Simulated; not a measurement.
Q: These are the eigenvalues of the occupied orbitals of an atom or ion with whole-number occupations (hartree). Method: Dirac Kohn-Sham, Wu-Cohen GGA, spin-unpolarised, spherical densities, finite nucleus; Fermi nuclear charge, rms radius of each element as measured or else 0.836 A^(1/3) + 0.57 fm; computed with a radial shooting solver on a logarithmic mesh with Libxc functionals.

1s1/2: -3615.338
2s1/2: -658.6756
2p1/2: -634.2109
2p3/2: -533.1266
3s1/2: -162.3605
3p1/2: -151.1633
3p3/2: -128.3025
3d3/2: -109.9594
3d5/2: -105.1724
4s1/2: -39.54725
4p1/2: -34.59451
4p3/2: -28.84645
4d3/2: -20.79015
4d5/2: -19.71918
4f5/2: -9.20236
4f7/2: -8.94352
5s1/2: -8.49391
5p1/2: -6.69478
5p3/2: -5.48945
5d3/2: -2.90176
5d5/2: -2.73778
6s1/2: -1.84947
6p1/2: -1.38647
6p3/2: -1.20964

Which element is it, and in what charge state? The configuration may be excited. Open shells, if any, fill j = l - 1/2 first.

A: Z = 86, radon, charge +3: Rn3+ in [Hg] 6p3. The list shows which subshells hold electrons but not how many an open one holds; the 1s level, -3615.3 hartree, gives Z - s = 85.0 by -(Z - s)^2/2, which with screening and relativity narrows Z to a few neighbours, and the depths of the outer levels then fix element, charge and occupations together.

The calculation behind this took 0.25 s on one thread (processor not recorded).
